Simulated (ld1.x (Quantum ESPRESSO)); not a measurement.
## Pseudopotential generation for lanthanum (La): PAW, PBEsol, fully relativistic.

| Property | Result |
| --- | --- |
| Element | lanthanum |
| Generator | ld1.x (Quantum ESPRESSO) 7.5 |
| Type | PAW |
| Functional | PBEsol |
| Relativity | fully relativistic |
| Frozen core | [Kr] 4d10 5s2 |
| Valence charge | 9 |
| Reference configuration | 4f0 5p6 5d1 6s2 6p0 |
| Partial waves | 6s (bound): rcut 2.65, rcutus 3.65 bohr; 6s channel at 0.8 Ry: rcut 2.65, rcutus 3.65 bohr; 5p (bound): rcut 2.50, rcutus 3.05 bohr; 6p (bound, empty): rcut 2.50, rcutus 3.05 bohr; 5d (bound): rcut 2.75, rcutus 3.00 bohr; 5d channel at 0.1 Ry: rcut 2.75, rcutus 3.00 bohr; 4f (bound, empty): rcut 1.15, rcutus 1.35 bohr; 4f channel at 0.5 Ry: rcut 1.15, rcutus 1.35 bohr |
| Local potential | all-electron potential smoothed inside 1.25 bohr (lloc = -1) |
| Core correction | Bessel-smoothed model core, default radius (core density twice the valence density) |
| Augmentation charge | PSQ, inside the norm-conserving radii |

Open shells are filled in proportion to 2j + 1 (rel_dist='average').

All-electron outer shells of the reference configuration (PBEsol, scalar-relativistic, ld1.x):

```tsv
shell	level (eV)	outermost node (bohr)	outermost maximum (bohr)
4d	-103.77	0.32	0.68
5s	-38.95	0.77	1.41
5p	-22.40	0.83	1.58
4f	-4.39	–	0.75
6s	-3.70	1.86	3.79
5d	-3.10	0.95	2.21
6p	-1.34	2.21	4.93
```

Does this generation succeed?

No. ld1.x (Quantum ESPRESSO) 7.5 stopped with "new_paw_hamiltonian: negative rho": the spherical valence density built from the smooth waves and the augmentation charge turned negative at some radius.

Cost: the run behind this lasted 0.21 s of wall time on one thread (processor not recorded).
